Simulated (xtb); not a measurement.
xtb input:

```bash
xtb mol.xyz --gfn 2 --ohess tight --chrg -1 --uhf 1
```
mol.xyz:
```
3

Hg     0.00587120    -0.02457674     0.01410788
I     -0.27191600     1.97492726    -1.63923275
I      0.19532612    -2.02017365     1.58638302
```

Q: Which total energy does the run end on?

A: -8.78281 Eh (GFN2-xTB).
